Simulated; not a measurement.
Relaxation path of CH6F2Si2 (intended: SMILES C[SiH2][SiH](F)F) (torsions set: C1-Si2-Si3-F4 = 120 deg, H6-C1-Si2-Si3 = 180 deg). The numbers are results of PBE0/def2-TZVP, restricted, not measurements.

```xyz
11

C     -1.5178     0.0268     0.7574
Si    -0.3025    -0.6130    -0.5060
Si     1.6352     0.4734    -0.2824
F      2.8586    -0.6315     0.0720
F      1.9986     1.2719    -1.7223
H     -2.4815    -0.5115     0.6483
H     -1.6799     1.1126     0.5973
H     -1.1134    -0.1406     1.7768
H     -0.8368    -0.3891    -1.8574
H     -0.0854    -2.0514    -0.2928
H      1.5249     1.4525     0.8090
```
Charge 0, spin multiplicity 1.

Energy above the end point at the optimiser's evaluations (trial steps that it rejected included):

```
evaluation | kcal/mol
        1 | ############################## 9.67
        2 | ######### 2.86
        3 | # 0.45
        4 | ######### 2.95
        5 |  0.01
        6 |  0.00
        7 |  0.00
        8 |  0.00
```

Distances along the way (Å):

| evaluation | Si2–Si3 | Si3–F4 | Si3–F5 |
|---|---|---|---|
| 1 | 2.23 | 1.69 | 1.69 |
| 2 | 2.33 | 1.65 | 1.65 |
| 3 | 2.36 | 1.61 | 1.61 |
| 5 | 2.36 | 1.60 | 1.60 |
| 6 | 2.36 | 1.60 | 1.59 |
| 8 | 2.35 | 1.60 | 1.60 |

Outcome: the intended bonds are there; probably a shallow saddle point (40i cm⁻¹; another run reaches a lower structure with the same bonds) (Cs). Another start of this set ends 1.12 kcal/mol lower at this level (same bonds; that end against this one: another conformation, C–Si–Si–F torsions 58° against 121°; Cs).
